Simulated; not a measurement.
The gold ion Au4+, configuration [Xe] 4f14 5d7. Calculated with a radial shooting solver on a logarithmic mesh with Libxc functionals: Dirac Kohn-Sham, BLYP, spin-unpolarised, spherical densities, finite nucleus; open shells are shared between the two j in proportion to 2j + 1; Fermi nuclear charge, rms radius 5.4371 fm.

Spin-orbit splittings of the eigenvalues, e(l+1/2) - e(l-1/2), with zeta = 2 splitting/(2l+1) and mean radii in bohr:

| shell | occ. | splitting (eV) | zeta (eV) | <r> j=l-1/2 | <r> j=l+1/2 |
|---|---|---|---|---|---|
| 2p | 6 | 1836 | 1224 | 0.05798 | 0.06653 |
| 3p | 6 | 405.1 | 270.1 | 0.1736 | 0.1893 |
| 3d | 10 | 87.09 | 34.84 | 0.1648 | 0.1696 |
| 4p | 6 | 97.21 | 64.80 | 0.4093 | 0.4434 |
| 4d | 10 | 18.11 | 7.242 | 0.4519 | 0.4630 |
| 4f | 14 | 3.819 | 1.091 | 0.4944 | 0.5013 |
| 5p | 6 | 17.07 | 11.38 | 0.9908 | 1.081 |
| 5d | 7 | 1.993 | 0.7973 | 1.365 | 1.404 |
| 6p | 0 | 2.657 | 1.771 | 2.460 | 2.639 |

Time and hardware: the calculation behind this needed 0.24 s on one thread of Arm Neoverse N1. The host was shared with other jobs, which can slow a run.
